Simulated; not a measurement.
## Molecular dynamics of H$_{22}$CO$_{12}$

Input:

```yaml
crystal:
  lattice:
    - [6.887311, 0.0, 0.0]
    - [0.0, 6.887311, 0.0]
    - [0.0, 0.0, 6.887311]
  atoms:
    - { symbol: O, position: [0.63878985, 0.93177332, 0.77311026] }
    - { symbol: H, position: [0.73768026, 1.03603023, 0.79282569] }
    - { symbol: H, position: [0.6088942, 0.94381019, 0.63507065] }
    - { symbol: O, position: [1.0945143, 0.9084455, 0.34973118] }
    - { symbol: H, position: [1.13831754, 0.91747367, 0.21298251] }
    - { symbol: H, position: [1.11621278, 0.77026203, 0.38675365] }
    - { symbol: O, position: [0.17631129, 0.51777802, 0.42305291] }
    - { symbol: H, position: [0.26491472, 0.52738655, 0.30598037] }
    - { symbol: H, position: [0.06868302, 0.44227308, 0.36740589] }
    - { symbol: O, position: [0.89835513, 0.232478, 0.83039811] }
    - { symbol: H, position: [1.02285381, 0.20453733, 0.75982082] }
    - { symbol: H, position: [0.93179326, 0.22891835, 0.96860463] }
    - { symbol: O, position: [0.71586233, 0.68465647, 0.26532108] }
    - { symbol: H, position: [0.78421954, 0.66217646, 0.13957526] }
    - { symbol: H, position: [0.76828118, 0.58327972, 0.34835907] }
    - { symbol: O, position: [0.44257474, 0.16350081, 0.06895858] }
    - { symbol: H, position: [0.42182169, 0.30181721, 0.04034676] }
    - { symbol: H, position: [0.49232835, 0.1058248, -0.05164301] }
    - { symbol: O, position: [0.17591039, 0.84483968, 0.95867364] }
    - { symbol: H, position: [0.06227573, 0.77012954, 0.90835976] }
    - { symbol: H, position: [0.2182164, 0.93808275, 0.86110076] }
    - { symbol: O, position: [0.22483468, 0.15967926, 0.62562164] }
    - { symbol: H, position: [0.24122849, 0.28972631, 0.56744604] }
    - { symbol: H, position: [0.19208507, 0.07363166, 0.51399538] }
    - { symbol: O, position: [0.85885373, 0.63718718, 0.90135483] }
    - { symbol: H, position: [0.76151042, 0.71942257, 0.83223002] }
    - { symbol: H, position: [0.85420332, 0.50270061, 0.85222937] }
    - { symbol: O, position: [0.38758576, 0.55765502, 0.10721194] }
    - { symbol: H, position: [0.50858688, 0.61224936, 0.16540943] }
    - { symbol: H, position: [0.32528816, 0.6667486, 0.03564746] }
    - { symbol: O, position: [0.74502634, 0.05078403, 0.40040173] }
    - { symbol: C, position: [0.74638073, 0.22601756, 0.32792922] }
    - { symbol: O, position: [0.88457918, 0.29954274, 0.24000677] }
    - { symbol: H, position: [0.87372306, -0.0185742, 0.36925068] }
    - { symbol: H, position: [0.61036826, 0.30502588, 0.35967455] }
basis:
  ecutwfc: 420.0
kpoints:
  mp_grid: { grid: [1, 1, 1] }
hamiltonian:
  xc: pbe
  dispersion: d3bj
scf:
  occupations: { method: fermi_dirac, width: 0.05 }
  lower_state_search: "off"
md:
  timestep: 0.75
  n_steps: 300
  ensemble: nvt_langevin
  temperature: 700.0
  initial_velocities: maxwell_boltzmann
  seed: 299324
  friction: 0.02
  masses: [{ species: H, mass: 2.014 }]
```

Run as:

```bash
$ dft run input.yaml --threads 1 --pin off --max-ram 3072MiB --backend cpu --events-out ev --progress --plain --runs-dir out
```

It starts from a partly relaxed structure (largest force component 0.29 eV/Å).

Output, in part (step lines):

```
md step     0: t =     0.00 fs  T =   680.0 K  F+E_penalty+E_count = -7414.87641744 eV  E_kin = 3.076388 eV  (9 SCF iters)
[... lines left out ...]
```

The steps, from the saved trajectory:

```
time (fs)  T (K)  potential energy less start (eV)
      0.0    680                             0.000
      7.5    467                             1.122
     15.0    463                             1.398
     22.5    389                             2.034
     30.0    549                             1.886
     37.5    591                             2.278
     45.0    670                             2.322
     52.5    644                             2.342
     60.0    747                             1.998
     67.5    882                             2.338
     75.0    614                             2.914
     82.5    657                             2.920
     90.0    601                             2.803
     97.5    565                             2.553
    105.0    489                             2.803
    112.5    580                             3.072
    120.0    513                             3.246
    127.5    540                             3.070
    135.0    574                             2.681
    142.5    609                             3.495
    150.0    657                             3.832
    157.5    722                             3.837
    165.0    852                             3.336
    172.5    961                             3.544
    180.0    824                             3.656
    187.5    812                             3.913
    195.0    766                             3.778
    202.5    741                             3.568
    210.0    729                             3.134
    217.5    700                             2.914
    225.0    584                             3.384
```

The run went to its last step. A run of 0.23 ps of so small a system gives no equilibrium averages. Limits of this set-up: coarse k mesh.

Mean squared displacements from the first frame to the last, about the centre of mass: O 0.73 Å², H 1.16 Å², C 0.06 Å².

Last frame:

```xyz
35
Lattice="6.8873 0.0000 0.0000 0.0000 6.8873 0.0000 0.0000 0.0000 6.8873" Properties=species:S:1:pos:R:3
O 5.048 6.635 5.484
H 5.309 7.333 4.902
H 4.143 6.397 5.120
O 8.408 6.726 1.437
H 8.844 7.462 0.961
H 8.902 5.882 1.475
O 0.817 4.093 4.044
H 1.378 4.590 3.288
H 1.402 3.321 4.228
O 7.235 1.745 5.383
H 7.420 0.856 5.094
H 6.685 1.495 6.237
O 5.392 4.873 2.443
H 5.697 4.893 1.472
H 5.933 4.398 3.109
O 2.720 1.491 -0.022
H 2.221 1.435 -0.857
H 3.562 1.062 -0.184
O 2.009 5.881 5.641
H 1.153 6.148 6.065
H 1.668 5.137 5.025
O 2.361 1.336 3.966
H 2.950 0.903 4.451
H 2.079 0.924 3.156
O 6.390 4.674 6.810
H 5.785 5.206 6.264
H 6.340 3.772 6.392
O 2.701 4.489 0.957
H 3.563 4.296 1.417
H 2.887 4.882 -0.011
O 5.080 0.650 2.758
C 5.326 1.755 2.002
O 5.676 1.778 0.856
H 5.474 -0.172 2.490
H 5.022 2.743 2.455
```

Run time: 10 min on 1 thread of Arm Neoverse V1, on a shared host, peak memory 0.42 GiB.
